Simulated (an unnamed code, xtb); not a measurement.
Relative energy of two structures of CH6BNaOSi

Structure X: a singlet given by its coordinates. Structure Y: a singlet given by its coordinates. Both are isolated molecules in the gas phase, relaxed with B3LYP/6-31G*.

X (Å):

```xyz
11

C     0.7644   -0.1709    1.0705
B    -0.1959    0.9513    1.7759
Na    0.8948    3.3021    0.2108
O     0.0960    2.2294    1.7453
Si    0.7887    0.0498   -0.7830
H    -1.2130    0.5226    2.3039
H     1.7966   -0.0488    1.4330
H     0.4533   -1.1992    1.2997
H     1.2058    1.4679   -1.1409
H     1.7535   -0.7882   -1.5550
H    -0.5494   -0.1110   -1.4191
```

Close contacts (Å): C1–B2 1.64, C1–Si5 1.87, B2–Na3 3.03, B2–O4 1.31, Na3–O4 2.04, C1–H7 1.10, C1–H8 1.10, B2–H6 1.22, Na3–H9 2.30, Si5–H9 1.52, Si5–H10 1.49, Si5–H11 1.49.

Y (Å):

```xyz
11

C    -1.3867    1.3045    2.0154
B    -1.5918    0.0403    1.2994
Na   -2.2351    2.0114   -0.1144
O    -1.2078   -0.0341   -0.1175
Si   -1.0057   -1.4539   -0.9583
H    -1.7268    1.4546    3.0381
H    -0.6058    2.0201    1.7198
H    -2.1585   -0.9393    1.7202
H    -2.2181   -2.3171   -0.8935
H    -0.7703   -1.0811   -2.3817
H     0.1630   -2.2368   -0.4739
```

Close contacts (Å): C1–B2 1.47, C1–Na3 2.40, B2–Na3 2.51, B2–O4 1.47, Na3–O4 2.29, O4–Si5 1.66, C1–H6 1.09, C1–H7 1.10, B2–H8 1.21, Si5–H9 1.49, Si5–H10 1.49, Si5–H11 1.49.

Problem. Estimate which is lower in electronic energy at CCSD(T)/def2-SVP + ΔMP2/def2-TZVPP, and by roughly how much.

Solution. Too close to call at this level: CCSD(T)/def2-SVP + ΔMP2/def2-TZVPP gives E(Y) − E(X) = +3.79 kJ/mol.

The same difference at several levels:

```tsv
level	geometry	E(Y) − E(X) (kJ/mol)	departure from the last row (kJ/mol)	job, with rough time for the two
B3LYP/6-31G*	B3LYP/6-31G*	+21.60	+17.81	optimisation, 89 s
HF/def2-SVP	B3LYP/6-31G*	+19.74	+15.95	part of the CCSD(T) run
MP2/def2-SVP	B3LYP/6-31G*	+29.11	+25.33	part of the CCSD(T) run
CCSD(T)/def2-SVP	B3LYP/6-31G*	+28.02	+24.23	single point
CCSD(T)/def2-SVP + ΔMP2/def2-TZVPP	B3LYP/6-31G*	+3.79		single point, 36 s
```

The largest departure from CCSD(T)/def2-SVP + ΔMP2/def2-TZVPP is that of MP2/def2-SVP, 25.33 kJ/mol. Levels run at GFN2-xTB geometries aren't shown. The last row adds to CCSD(T) the change of the MP2 difference between the two basis sets, here −24.23 kJ/mol, a large step that makes the value less sure.

With harmonic frequencies from B3LYP/6-31G* (ideal gas, rigid rotor, one conformer each, 200 K, 1 atm): the zero-point term adds +0.16 kJ/mol; ΔH is +3.90 and ΔG +4.21 kJ/mol.

The correlated steps freeze 9 core orbitals; the last core shell of Na is correlated, in a basis made for valence electrons. Run with the unnamed code; the last row on 2 threads of Arm Neoverse V1 on a shared host.

Run times: 12 timed runs behind this (inputs of 11 atoms), on 2 threads of Arm Neoverse V1. The machines were shared, and the unnamed code was a development build.
